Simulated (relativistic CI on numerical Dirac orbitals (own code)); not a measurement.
# Sensitivity of the levels of Ds54+ to α and to the nuclear radius

These numbers are calculated, not measured: Dirac-Coulomb-Breit CI, orbitals from a KLI potential per configuration, derivatives by finite differences, unscaled Slater integrals, QED left out (own radial code, finite nucleus).

CI space (outside the closed core [Ar] 3d10): 4s2 4p6 4d10 4f10, 4s2 4p6 4d9 4f11, 4s2 4p5 4d10 4f11, 4s 4p6 4d10 4f11, 4p6 4d10 4f12, 4p6 4d10 4f10 5s2. Levels of other configurations are missing.

With x = (α/α₀)² − 1 an excitation energy changes as ω = ω₀ + qx; K = 2q/ω₀ is the relative enhancement. Terms are leading LS components, so labels can repeat. The field-shift factor is F = δν/δ⟨r²⟩ for the transition from the lowest level.

Lowest level 4s2 4p6 4d10 4f10 5I_8.

```csv
Level,ω₀ (cm⁻¹),q (cm⁻¹),F (GHz/fm²)
4s2 4p6 4d10 4f10 3G_5,67559,3355,4.82
4s2 4p6 4d10 4f10 3D_2,77624,2903,5
4s2 4p6 4d10 4f10 3H_6,116949,15640,11.4
4s2 4p6 4d10 4f10 3F_4,133350,14140,11.8
4s2 4p6 4d10 4f10 3F_4,140211,10030,11.3
4s2 4p6 4d10 4f10 1D_2,197107,23710,18.5
4s2 4p6 4d10 4f10 5I_7,271293,268300,91.9
4s2 4p6 4d10 4f10 3P_0,301872,40120,29.3
4s2 4p6 4d10 4f10 5I_8,304484,257400,91.6
4s2 4p6 4d10 4f10 5F_5,335156,273700,97.1
4s2 4p6 4d10 4f10 3G_4,337738,269800,96.2
4s2 4p6 4d10 4f10 5G_6,343446,270900,97.3
4s2 4p6 4d10 4f10 3L_9,345611,255100,94.2
```

At this charge energies of transitions that change n are usually good to better than 1 %, and those within a shell (Δn = 0) to a few per cent.

**Question.** Which transition from the lowest level has the largest |K|?

**Answer.** 4s2 4p6 4d10 4f10 5I_7 at 271293 cm⁻¹, K = 1.98.
